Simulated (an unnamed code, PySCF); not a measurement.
Complex: GeH4 (SMILES [GeH4]) (first 5 atoms) with H4OSi (SMILES O[SiH3]); geometry from B3LYP-D3(BJ)/def2-TZVP.
(charge 0, multiplicity 1):
```xyz
11

Ge     0.39343    -0.39215     0.44314
H     -0.90285    -1.19268     0.62537
H      1.37108    -0.70008     1.58413
H      0.08432     1.11010     0.40105
H      1.04381    -0.80140    -0.89261
O     -0.92024     0.44252     3.29623
Si    -0.14683     0.32681     4.75451
H     -1.82216     0.77053     3.27510
H     -0.03619     1.65036     5.41543
H      1.19621    -0.20231     4.45227
H     -0.86116    -0.59151     5.67500
```

Monomers are frozen at their geometry in the pair; levels with a basis set take the counterpoise correction.

Cores are frozen in the correlated methods. Filled d and f shells under p-block atoms count as core. CBS: X⁻³ extrapolation of the correlation energy, Hartree–Fock from the larger set.

Run with the unnamed code; PySCF for the dispersion terms. Each number belongs to the level named beside it.

The comparison value is -73.6 meV (MP2/CBS(def2-TZVPPD, def2-QZVPPD) + ΔCCSD(T)/def2-SVPD). It is a level with limits of its own, not the exact answer.

Task: Order these levels by how close they come to the comparison value for the interaction energy, closest first: BHLYP/def2-TZVPPD, PBE-D3(BJ)/def2-TZVPPD, B3LYP/def2-TZVPPD. Give each level's value less the comparison value.

Result: PBE-D3(BJ)/def2-TZVPPD (0.9 meV), BHLYP/def2-TZVPPD (55.0 meV), B3LYP/def2-TZVPPD (80.3 meV)
